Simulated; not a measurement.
Reactions of ClH3S3Zr, SMILES `[SH][Zr]([SH])([SH])[Cl]`.

Isolated molecules relaxed with PBE0-D4/def2-TZVP; ΔE leaves out vibrations. CCSD(T)/CBS is the MP2 limit (def2-TZVPP, def2-QZVPP) plus CCSD(T) − MP2 in def2-TZVPP, frozen cores. DFT in def2-TZVPP. B3LYP here is the variant with VWN-RPA as its local correlation; programs differ in this. Elements past krypton have def2 core potentials. For Zr outer-core shells are correlated without core-valence functions, which leaves a few kJ/mol of doubt a bond. One conformer a species, not always the lowest.

```tsv
reaction	CCSD(T)/CBS(def2) (kcal/mol)
`[SH][Zr]([SH])([SH])[Cl]` + `CCC(O)S` → `[SH][Zr]([SH])([SH])[SH]` + `CCC(O)Cl`	?
`[SH][Zr]([SH])([SH])[Cl]` + `N[SiH](N)Cl` → `[SH][Zr]([SH])([Cl])[Cl]` + `N[SiH](N)S`	-4.4
`[SH][Zr]([SH])([SH])[Cl]` + `[OH][Zr]([OH])([OH])[SH]` → `[OH][Zr]([SH])([SH])[SH]` + `[OH][Zr]([OH])([SH])[Cl]`	-3.5
`[SH][Zr]([SH])([SH])[Cl]` + `C=[CH][AlH][F]` → `[F][Zr]([SH])([SH])[SH]` + `C=[CH][AlH][Cl]`	2.7
```

(1) Fill in the missing values. (Best estimate.)

Largest T1 diagnostic: 0.019, for `[SH][Zr]([SH])([SH])[SH]`.

## Answers

(1) The calculation gave: `[SH][Zr]([SH])([SH])[Cl]` + `CCC(O)S` → `[SH][Zr]([SH])([SH])[SH]` + `CCC(O)Cl`: +14.7 kcal/mol.

Wall times of runs on species here: PBE0-D4/def2-TZVP vibrational analysis (11 runs), 58 s to 3.1 min each. They ran on 2 to 4 threads of various AMD EPYC and Arm Neoverse processors (where recorded), plus one NVIDIA H100 GPU for 2 of the runs. Some shared hosts and GPUs; development build.
